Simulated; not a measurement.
Isolated molecules relaxed with PBE0-D4/def2-TZVP; ΔE leaves out vibrations. CBS: MP2 limit from def2 TZ/QZ plus the TZ coupled-cluster correction, frozen cores. This one scheme is used for every species. DFT in def2-TZVPP. One conformer a species, not always the lowest.

`C[SiH](O)O[SiH3]` → silanol + `C[Si]O`  (silylene formation by 1,1-elimination)

**Question.** Is it downhill or uphill in electronic energy at CCSD(T)/CBS, and by how much? (Estimate.)

**Answer.** Computed: Uphill: ΔE = +318.6 kJ/mol.

**Question.** What do these levels give: LDA (SPW92), B2PLYP, PBE-QIDH, BHLYP, CAM-B3LYP, MP2/def2-TZVPP? (Estimate.)

**Answer.** The calculation gave: LDA (SPW92) 321.1, B2PLYP 311.4, PBE-QIDH 331.4, BHLYP 323.3, CAM-B3LYP 315.0, MP2/def2-TZVPP 329.8 kJ/mol.

**Question.** What do rigid-rotor, harmonic-oscillator terms from PBE0-D4/def2-TZVP frequencies (298.15 K, 1 bar) make of the CCSD(T)/CBS value? (An estimate is asked.)

**Answer.** The calculation gave: ΔZPE = -5.7 kJ/mol, ΔH = +315.0 kJ/mol, ΔS = 155 J/(mol·K), ΔG = +268.7 kJ/mol. Modes under 50 cm⁻¹ make the entropy rough.

Largest T1 diagnostic among the species: 0.014.

The D4 term adds +15.5 kJ/mol with B3LYP and +8.8 kJ/mol with PBE0; it sums over pairs of atoms, weighted by their polarisabilities, and B3LYP, whose exchange is more repulsive, gets the larger term. From r2SCAN to r2SCAN0 (25 % exact exchange), in def2-TZVPP and without D4, ΔE moves by +8.1 kJ/mol.

B3LYP here is the variant with VWN-RPA as its local correlation; programs differ in this.

Wall times of runs on species here (6 to 13 atoms): PBE0-D4/def2-TZVPP single point (3 runs), 1 to 4.1 s each; CCSD(T)/def2-TZVPP single point (3 runs), 5.5 s to 4.8 min each; PBE0-D4/def2-TZVP relaxation (3 runs), 6 to 49 s each; PBE0-D4/def2-TZVP vibrational analysis (3 runs), 22 s to 3.4 min each. They ran on 2 to 4 threads of Arm Neoverse V1 (where recorded). Some hosts were shared, so the times are rough. The program was a development build.
